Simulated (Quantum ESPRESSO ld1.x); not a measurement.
All-electron atom: Lr LXVIII in [Kr] (the NIST ground configuration). All-electron calculation, scalar-relativistic Kohn-Sham, LDA (Slater exchange, Perdew-Wang correlation), spin-polarised, spherical densities, point nucleus. Program: ld1.x of Quantum ESPRESSO 7.5.

Normalised radial functions P(r) = r R(r), r in bohr:

```
   r/bohr * 4p (the largest magnitude, 2.34, reaches the edge; | marks zero)
 0.001592                             *
 0.001781                             |*
 0.002008                             |*
 0.002264                             |*
 0.002552                             |*
 0.002855                             |*
 0.003219                             |*
 0.003629                             | *
 0.004092                             | *
 0.004577                             | *
  0.00516                             |  *
 0.005818                             |  *
  0.00656                             |   *
 0.007397                             |    *
 0.008273                             |    *
 0.009328                             |     *
  0.01052                             |      *
  0.01186                             |       *
  0.01326                             |        *
  0.01495                             |         *
  0.01686                             |          *
  0.01901                             |           *
  0.02126                             |           *
  0.02398                             |           *
  0.02703                             |           *
  0.03048                             |           *
  0.03409                             |         *
  0.03844                             |       *
  0.04334                             |    *
  0.04886                             | *
  0.05465                           * |
  0.06162                      *      |
  0.06948                  *          |
  0.07834               *             |
  0.08833            *                |
  0.09879            *                |
   0.1114              *              |
   0.1256                  *          |
   0.1416                         *   |
   0.1584                             |   *
   0.1786                             |           *
   0.2013                             |                   *
    0.227                             |                        *
   0.2539                             |                          *
   0.2863                             |                         *
   0.3228                             |                     *
    0.364                             |                *
   0.4071                             |           *
    0.459                             |      *
   0.5175                             |   *
   0.5835                             | *
   0.6526                             |*
   0.7359                             *
   0.8297                             *
```

4p: eigenvalue -5094.0 eV, 2 radial nodes at r = 0.0516, 0.150 bohr, <r> = 0.260 bohr, 90 % of the charge inside 0.371 bohr.

The calculation behind this took 1.7 s of wall time on one thread (processor not recorded).
